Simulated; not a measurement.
These are the eigenvalues of the occupied orbitals of an atom or ion with whole-number occupations (eV). Calculated with a radial shooting solver on a logarithmic mesh with Libxc functionals: Dirac Kohn-Sham, LDA (Slater exchange, Perdew-Wang correlation), spin-unpolarised, spherical densities, finite nucleus; Fermi nuclear charge, rms radius of each element as measured or else 0.836 A^(1/3) + 0.57 fm.

| orbital | eigenvalue |
|---|---|
| 1s1/2 | -165044.0 |
| 2s1/2 | -35782.76 |
| 2p1/2 | -34878.47 |
| 2p3/2 | -27305.23 |
| 3s1/2 | -12260.93 |
| 3p1/2 | -11844.24 |
| 3p3/2 | -9987.799 |
| 3d3/2 | -9353.431 |
| 3d5/2 | -9007.274 |
| 4s1/2 | -5777.460 |
| 4p1/2 | -5586.963 |
| 4p3/2 | -4956.020 |
| 4d3/2 | -4672.690 |

Which element is it, and in what charge state? The configuration may be excited. Open shells, if any, fill j = l - 1/2 first.

Answer. Z = 105, dubnium, charge +66: Db66+ in [Kr] 4d3. The list shows which subshells hold electrons but not how many an open one holds; the 1s level, -6065.3 hartree, gives Z - s = 110.1 by -(Z - s)^2/2, which with screening and relativity narrows Z to a few neighbours, and the depths of the outer levels then fix element, charge and occupations together.

The run behind this needed 0.13 s of wall time on one thread (processor not recorded).
